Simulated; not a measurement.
Reactions of `B[CH](O)[GeH3]`.

Gas-phase electronic energies from the program, PBE0-D4/def2-TZVP geometries. CCSD(T)/CBS is the MP2 limit (def2-TZVPP, def2-QZVPP) plus CCSD(T) − MP2 in def2-TZVPP, frozen cores. This one scheme is used for every species. Functionals use def2-TZVPP. For Ga, Ge outer-core shells are correlated without core-valence functions, which leaves a few kJ/mol of doubt a bond. Scalar relativity is left out up to krypton. Each species was taken in one conformer, which may not be the lowest. Close contacts that the SMILES don't draw, and that count in the energies: B···O 1.72 Å in `BOC(B)O`; O···B 1.70 Å in `BC(O)OBCl`; O···B 1.68 Å in `BCO`.

| reaction | CCSD/CBS(def2) (kJ/mol) | r2SCAN-D4 (kJ/mol) | ωB97M-V (kJ/mol) | MP2/CBS(def2) (kJ/mol) | CCSD(T)/CBS(def2) (kJ/mol) |
| --- | --- | --- | --- | --- | --- |
| `B[CH](O)[GeH3]` → `[BH2][GeH2][O]C` | -22 | -1 | -7 | -11 | -14 |
| `B[CH](O)[GeH3]` + `BO` → `BOC(B)O` + GeH₄ | 71 | 69 | 66 | 79 | 73 |
| `B[CH](O)[GeH3]` + H₂ → `O[CH2][GeH3]` + BH₃ | -1 | 30 | 14 | 16 | 11 |
| `B[CH](O)[GeH3]` + `OBCl` → `BC(O)OBCl` + GeH₄ | 67 | 65 | 60 | 74 | 68 |
| `B[CH](O)[GeH3]` + `[SH][GeH3]` → `[GeH3][S][GeH3]` + `BCO` | -56 | -50 | -55 | -61 | -55 |
| `B[CH](O)[GeH3]` → `B[O][GeH2][CH3]` | -270 | -250 | -259 | -271 | -264 |
| `B[CH](O)[GeH3]` + `C[SiH2]C1N=CO1` → `[GeH3][CH]1N=CO1` + `BC(O)[SiH2]C` | 2 | 10 | 5 | 6 | 5 |
| `B[CH](O)[GeH3]` → `[GeH2]` + `BCO` | 159 | 183 | 155 | 181 | 166 |
| `B[CH](O)[GeH3]` + `[CH3][GaH2]` → `[BH2][GaH][CH3]` + `O[CH2][GeH3]` | 29 | 51 | 46 | 42 | 36 |
| `B[CH](O)[GeH3]` + `N[SiH](O)O` → `O[SiH](O)[NH][GeH3]` + `BCO` | -16 | -7 | -15 | -16 | -14 |

Largest T1 diagnostic: 0.014, for `BOC(B)O`.

Wall times of runs on species here (2 to 14 atoms): PBE0-D4/def2-TZVPP single point (22 runs), 0.05 to 6.5 s each on 2 to 4 threads, plus one NVIDIA H100 GPU for one of the runs; PBE0-D4/def2-TZVP vibrational analysis (17 runs), 0.15 s to 9.8 min each on 2 to 4 threads. They ran on various AMD EPYC, Arm Neoverse and Intel Xeon processors (where recorded). Some hosts and some GPUs were shared, and the program was a development build.
